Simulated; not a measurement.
Program: an electronic-structure code.

The input (input.yaml):

```yaml
crystal:
  lattice:
    - [5.048742, 0.0, 0.0]
    - [0.0, 5.048742, 0.0]
    - [0.0, 0.0, 15.1647]
  atoms:
    - { symbol: H, position: [0.4277868, 0.0, 0.0659426] }
    - { symbol: H, position: [0.0722132, 0.0, 0.0659426] }
    - { symbol: H, position: [0.9277868, 0.0, 0.0659426] }
    - { symbol: H, position: [0.5722132, 0.0, 0.0659426] }
    - { symbol: H, position: [0.4277868, 0.5, 0.0659426] }
    - { symbol: H, position: [0.0722132, 0.5, 0.0659426] }
    - { symbol: H, position: [0.9277868, 0.5, 0.0659426] }
    - { symbol: H, position: [0.5722132, 0.5, 0.0659426] }
    - { symbol: C, position: [0.25, 0.0, 0.1077964] }
    - { symbol: C, position: [0.75, 0.0, 0.1077964] }
    - { symbol: C, position: [0.25, 0.5, 0.1077964] }
    - { symbol: C, position: [0.75, 0.5, 0.1077964] }
    - { symbol: C, position: [0.25, 0.25, 0.1666502] }
    - { symbol: C, position: [0.75, 0.25, 0.1666502] }
    - { symbol: C, position: [0.25, 0.75, 0.1666502] }
    - { symbol: C, position: [0.75, 0.75, 0.1666502] }
    - { symbol: C, position: [-0.00309374, 0.24997482, 0.21905916] }
    - { symbol: C, position: [0.50575562, 0.25000287, 0.22045512] }
    - { symbol: C, position: [-0.00040308, 0.7499362, 0.23002995] }
    - { symbol: C, position: [0.4981736, 0.74997363, 0.22982755] }
    - { symbol: C, position: [-0.00183593, 0.01719183, 0.28458628] }
    - { symbol: C, position: [0.49913275, 0.01201249, 0.28563078] }
    - { symbol: C, position: [-0.00182838, 0.48262492, 0.28457057] }
    - { symbol: C, position: [0.49930853, 0.48774188, 0.28559497] }
    - { symbol: C, position: [0.24801769, 0.11330415, 0.32838857] }
    - { symbol: C, position: [0.74976497, 0.08105147, 0.3368934], spin: 0.07 }
    - { symbol: C, position: [0.24816587, 0.38661119, 0.32841371] }
    - { symbol: C, position: [0.74999608, 0.41924619, 0.3368179], spin: 0.07 }
    - { symbol: C, position: [0.70862624, 0.25034982, 0.41254725], spin: -0.09 }
magnetization:
  spin_polarized: true
basis:
  ecutwfc: 420.0
kpoints:
  mp_grid: { grid: [2, 2, 1] }
hamiltonian:
  xc: lda
  pseudopotentials: { kind: paw, paw: { folder: soft_1 } }
scf:
  occupations: { method: fermi_dirac, width: 0.02 }
  lower_state_search: "off"
  max_iter: 94
md:
  timestep: 0.5
  n_steps: 25
  ensemble: nve
  temperature: 1350.0
  initial_velocities: maxwell_boltzmann
  seed: 110118
  constraints: [{ sites: [0, 1, 2, 3, 4, 5, 6, 7, 8, 9, 10, 11, 12, 13, 14, 15] }]
  temperature_schedule: [{ n_steps: 10, end_temperature: 100.0 }]
```

Command:

```bash
$ dft run input.yaml --threads 1 --pin off --max-ram 3072MiB --backend cpu --events-out ev --progress --plain --runs-dir out
```

What does the program answer?

The program refused the input.

```
Error: invalid value for `md.temperature_schedule`: only applies to ensemble: nvt_langevin, nvt_nose_hoover or npt_langevin, whose set-point it moves — drop it or switch ensemble
```

The LDA dynamics run behind this (29 atoms in its input) lasted 0.05 s of wall time on one thread of Arm Neoverse V2, with a peak memory of 0.06 GiB. The host was shared, so the time is rough. The program was a development build.
